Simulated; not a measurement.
Reactions of C2H3B2Br, SMILES `BrBB1C=C1`.

Calculated with an electronic-structure code (gas phase, PBE0-D4/def2-TZVP geometries, no zero-point term in ΔE). CCSD(T)/CBS is the MP2 limit (def2-TZVPP, def2-QZVPP) plus CCSD(T) − MP2 in def2-TZVPP, frozen cores. This one scheme is used for every species, atoms too. For atomizations the MP2-based limit and the directly extrapolated one differ by several kJ/mol either way, and by 10 to 25 for some Ge, Se and Sn compounds, so smaller differences from it don't rank the levels. No spin–orbit coupling; open shells (•) take unrestricted orbitals. Spin–orbit coupling would lower the free atoms: a little for B, C; clearly for Br. For Br outer-core shells are correlated without core-valence functions, so the limit isn't a true one: a few kJ/mol of doubt a bond, and 10 to 20 or more in all where bonds break to atoms. Scalar relativity is left out up to krypton. Each species was taken in one conformer, which may not be the lowest.

(1) Order these by ΔE at CCSD(T)/CBS, lowest first. (Estimate.)
A. `BrBB1C=C1` + H₂ → `BBr` + `B1C=C1`
B. `BrBB1C=C1` + CH₃OH → `COBBr` + `B1C=C1`
C. `BrBB1C=C1` + `BB` → `BBBr` + `BB1C=C1`
D. `BrBB1C=C1` → 2 B• + Br• + 2 C• + 3 H•
E. `BrBB1C=C1` + CH₃OH → `OCB1C=C1` + `BBr`
F. `BrBB1C=C1` + `C=CCl` → `C=CBBr` + `ClB1C=C1`
G. `BrBB1C=C1` + H₂ → `BB1C=C1` + HBr

Largest T1 diagnostic: 0.014, for B•.

Results:

(1) F (-147.1 kJ/mol), B (-136.6 kJ/mol), A (-9.0 kJ/mol), C (+2.0 kJ/mol), E (+14.8 kJ/mol), G (+72.2 kJ/mol), D (+3202.4 kJ/mol).

Wall times of runs on species here (2 to 10 atoms): PBE0-D4/def2-TZVPP single point (14 runs), 0.05 to 8 s each; PBE0-D4/def2-TZVP relaxation (14 runs), 0.15 s to 2 min each; MP2/def2-QZVPP single point (8 runs), 3.2 to 57 s each; CCSD(T)/def2-QZVPP single point (6 runs), 0.15 s to 4.5 min each. They ran on 2 to 4 threads of various AMD EPYC, Arm Neoverse and Intel Xeon processors (where recorded). Some hosts were shared, and the program was a development build.
